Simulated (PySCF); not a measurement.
Job file and geometry (Å, from PBE0-D3(BJ)/def2-SVP) of an NMR shielding run on `InChI=1S/CH11NSi3/c2-5-4-1-3/h1-2,4-5H2,3H3`, PySCF, GIAO PBE0/pcSseg-1 NMR shielding, non-relativistic, gas phase; density fitting, a coarse starting grid and PySCF grid level 2 are the driver's defaults:

```
$ OMP_NUM_THREADS=1 python probes_run.py task.json out

{"job": {"kind": "nmr", "xc": "PBE0", "basis": "pcSseg-1"}, "charge": 0, "multiplicity": 1}
N      2.691249     0.322424    -0.852311
Si     2.232066    -0.130940     0.764649
Si    -0.009346    -0.811201     0.656218
C     -1.028377     0.475662    -0.287879
Si    -2.866537     0.089132    -0.405343
H      3.673256     0.471523    -1.060093
H      2.126927     1.011902    -1.337581
H      2.353457     0.948901     1.809425
H      3.136955    -1.241764     1.193583
H     -0.578133    -0.986006     2.032047
H     -0.117483    -2.127994    -0.049692
H     -0.621784     0.566299    -1.310235
H     -0.907319     1.460314     0.196395
H     -3.590370     1.145726    -1.180341
H     -3.465049     0.013851     0.962842
H     -3.079063    -1.223869    -1.088105
```

Q: Write the output of this run.

A: 
```
coarse grid: 13840 points
cycle   1  E = -967.3660073802  dE = -9.116e-02  |g| = 4.883e-01  |ddm| = 3.433e+00
cycle   2  E = -967.3220552267  dE =  4.395e-02  |g| = 6.472e-01  |ddm| = 9.368e-01
cycle   3  E = -967.4191233806  dE = -9.707e-02  |g| = 5.139e-02  |ddm| = 6.213e-01
cycle   4  E = -967.4197453885  dE = -6.220e-04  |g| = 1.665e-02  |ddm| = 7.113e-02
cycle   5  E = -967.4197981931  dE = -5.280e-05  |g| = 6.850e-03  |ddm| = 1.818e-02
cycle   6  E = -967.4198107332  dE = -1.254e-05  |g| = 8.096e-04  |ddm| = 7.975e-03
cycle   7  E = -967.4198109346  dE = -2.013e-07  |g| = 1.312e-04  |ddm| = 1.336e-03
final grid: 117072 points
cycle   8  E = -967.4440776965  dE = -1.335e-05  |g| = 6.646e-03  |ddm| = 1.532e-02
cycle   9  E = -967.4440676534  dE =  1.004e-05  |g| = 9.368e-03  |ddm| = 1.290e-02
cycle  10  E = -967.4440874928  dE = -1.984e-05  |g| = 3.634e-04  |ddm| = 7.738e-03
cycle  11  E = -967.4440875137  dE = -2.087e-08  |g| = 1.411e-04  |ddm| = 4.772e-04
cycle  12  E = -967.4440875181  dE = -4.399e-09  |g| = 4.374e-05  |ddm| = 1.561e-04
cycle  13  E = -967.4440875186  dE = -5.066e-10  |g| = 8.705e-06  |ddm| = 5.323e-05
converged SCF energy = -967.4440875186

GIAO shielding tensors (ppm)
atom      isotropic    diamagn.    paramagn.     s11        s22        s33       span
  0 N      269.443     317.524     -48.080    236.535    260.170    311.625     75.090
  1 Si     400.933     879.516    -478.583    353.863    379.280    469.655    115.792
  2 Si     419.900     881.905    -462.005    393.853    404.179    461.668     67.815
  3 C      202.856     259.530     -56.674    193.002    197.770    217.796     24.794
  4 Si     414.675     878.484    -463.809    384.289    390.061    469.674     85.384
  5 H       31.330      28.144       3.185     23.071     26.898     44.019     20.947
  6 H       31.713      33.365      -1.652     23.187     29.920     42.033     18.845
  7 H       26.270      28.951      -2.681     22.514     24.659     31.639      9.125
  8 H       26.449      28.354      -1.905     23.534     24.698     31.116      7.582
  9 H       27.493      30.178      -2.685     23.873     26.193     32.413      8.540
 10 H       27.321      30.372      -3.050     23.637     25.990     32.338      8.701
 11 H       31.566      34.093      -2.527     25.392     30.415     38.893     13.501
 12 H       31.624      33.354      -1.729     25.842     29.756     39.275     13.433
 13 H       27.003      27.432      -0.429     23.275     24.817     32.917      9.642
 14 H       27.275      27.926      -0.651     23.891     25.675     32.259      8.368
 15 H       27.269      27.974      -0.705     23.881     25.697     32.230      8.349
```

Q: Turn these shieldings into chemical shifts. Referencing at the same level of theory: NH3 for $^{15}$N (σ = 265.67 ppm); $^{29}$Si (σ = 351.99 ppm) and $^{13}$C (σ = 184.41 ppm) and $^{1}$H (σ = 31.27 ppm) vs TMS.

A: Averaging equivalent atoms: N 0: -3.8; Si 1: -48.9; Si 4: -62.7; Si 2: -67.9; C 3: -18.4; H 7/8: 4.91; H 13/14/15: 4.08; H 9/10: 3.86; H 5/6: -0.25; H 11/12: -0.33 ppm. Experimental scales use liquid or dissolved standards, which lie at an offset from isolated NH3 (liquid NH3: subtract about 20 ppm).

Size and cost of the density-fitted run: 161 basis functions, 20 s wall time on 1 thread of an Intel Xeon Platinum 8375C, shared host; peak memory 0.94 GiB.
